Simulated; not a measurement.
Input (SVWN5/def2-TZVP):

Input:
```yaml
crystal:
  periodic: [false, false, false]
  atoms:
    - {symbol: K, position_ang: [-0.00000000, -0.00000000, -2.37561158]}
    - {symbol: Au, position_ang: [0.00000000, 0.00000000, 0.57134962]}
basis:
  gaussian:
    orbitals: def2-TZVP
hamiltonian:
  xc: {name: SVWN5}
relax: {f_tol: 0.003, max_steps: 100}
```

Output:

```
Functional definition: SVWN5
integrals: 0.02 GiB planned
683 factors; their error is unknown
mean field: 0.15 GiB planned
mean field evaluation 1: about -19965.5431 eV, gradient 2.8e1 eV
mean field evaluation 2: about -19871.9683 eV, gradient 1.9e2 eV
mean field evaluation 4: about -19967.2653 eV, gradient 1.1e1 eV
mean field evaluation 8: about -19967.5178 eV, gradient 6.5e-2 eV
mean field evaluation 16: about -19967.5178 eV, gradient 1.1e-5 eV
mean field -19967.51781062 eV, -733.7927450705 hartree, gradient 1.1e-5 eV, S^2 0.000000; 0 other end points of the search recorded, 0 dependent functions left out
the calculation of the forces begins
reference -19967.51785447 eV, -733.7927466821 hartree; 19, 19 occupied and 54, 54 virtual orbitals, 683 factors
relax step   1: F+E_penalty+E_count = -19967.51781062 eV  Δ(F+E_penalty+E_count) = +0.000e0 eV  max|allowed force component| = 3.762e-1 eV/Å  Δτ_max = 0.0000 Å  (27 SCF iters, accepted)
these checks for a lower state are left out or cut short: starts, cluster_reference, orbital_swaps, neighbouring_geometries, increment
integrals: 0.02 GiB planned
683 factors; their error is unknown
mean field: 0.15 GiB planned
mean field -19967.53451580 eV, -733.7933589748 hartree, gradient 2.3e-5 eV, S^2 0.000000; 0 other end points of the search recorded, 0 dependent functions left out
the calculation of the forces begins
reference -19967.53455946 eV, -733.7933605792 hartree; 19, 19 occupied and 54, 54 virtual orbitals, 683 factors
relax step   2: F+E_penalty+E_count = -19967.53451580 eV  Δ(F+E_penalty+E_count) = -1.671e-2 eV  max|allowed force component| = 2.264e-1 eV/Å  Δτ_max = 0.0275 Å  (28 SCF iters, accepted)
these checks for a lower state are left out or cut short: starts, cluster_reference, orbital_swaps, neighbouring_geometries, increment
integrals: 0.02 GiB planned
683 factors; their error is unknown
mean field: 0.15 GiB planned
mean field evaluation 32: about -19967.5421 eV, gradient 1.0e-5 eV
mean field -19967.54214229 eV, -733.7936392429 hartree, gradient 1.0e-5 eV, S^2 0.000000; 0 other end points of the search recorded, 0 dependent functions left out
the calculation of the forces begins
reference -19967.54218533 eV, -733.7936408246 hartree; 19, 19 occupied and 54, 54 virtual orbitals, 683 factors
relax step   3: F+E_penalty+E_count = -19967.54214229 eV  Δ(F+E_penalty+E_count) = -7.626e-3 eV  max|allowed force component| = 5.522e-2 eV/Å  Δτ_max = 0.0416 Å  (29 SCF iters, accepted)
these checks for a lower state are left out or cut short: starts, cluster_reference, orbital_swaps, neighbouring_geometries, increment
integrals: 0.02 GiB planned
683 factors; their error is unknown
mean field: 0.15 GiB planned
mean field -19967.54254115 eV, -733.7936539007 hartree, gradient 1.3e-5 eV, S^2 0.000000; 0 other end points of the search recorded, 0 dependent functions left out
the calculation of the forces begins
reference -19967.54258434 eV, -733.7936554881 hartree; 19, 19 occupied and 54, 54 virtual orbitals, 683 factors
relax step   4: F+E_penalty+E_count = -19967.54254115 eV  Δ(F+E_penalty+E_count) = -3.989e-4 eV  max|allowed force component| = 5.841e-3 eV/Å  Δτ_max = 0.0082 Å  (29 SCF iters, accepted)
these checks for a lower state are left out or cut short: starts, cluster_reference, orbital_swaps, neighbouring_geometries, increment
integrals: 0.02 GiB planned
683 factors; their error is unknown
mean field: 0.15 GiB planned
mean field -19967.54254581 eV, -733.7936540721 hartree, gradient 1.3e-5 eV, S^2 0.000000; 0 other end points of the search recorded, 0 dependent functions left out
the calculation of the forces begins
reference -19967.54258899 eV, -733.7936556590 hartree; 19, 19 occupied and 54, 54 virtual orbitals, 683 factors
relax step   5: F+E_penalty+E_count = -19967.54254581 eV  Δ(F+E_penalty+E_count) = -4.664e-6 eV  max|allowed force component| = 1.313e-4 eV/Å  Δτ_max = 0.0008 Å  (28 SCF iters, accepted)
integrals: 0.02 GiB planned
683 factors; their error is unknown
mean field: 0.15 GiB planned
mean field evaluation 64: about -19967.5425 eV, gradient 1.7e-5 eV
mean field -19967.54254581 eV, -733.7936540721 hartree, gradient 1.3e-5 eV, S^2 0.000000; 1 other end points of the search recorded, 0 dependent functions left out
the calculation of the forces begins
reference -19967.54258899 eV, -733.7936556590 hartree; 19, 19 occupied and 54, 54 virtual orbitals, 683 factors
Total energy: -19967.54258899 eV, -733.7936556590 hartree
Atom 0 at     0.000000     0.000000    -2.313860 Å, force     0.000000     0.000000     0.000131 eV/Å
Atom 1 at    -0.000000    -0.000000     0.509598 Å, force    -0.000000    -0.000000    -0.000131 eV/Å
Dipole moment:    -0.000000    -0.000000    -1.876468 e Å
```
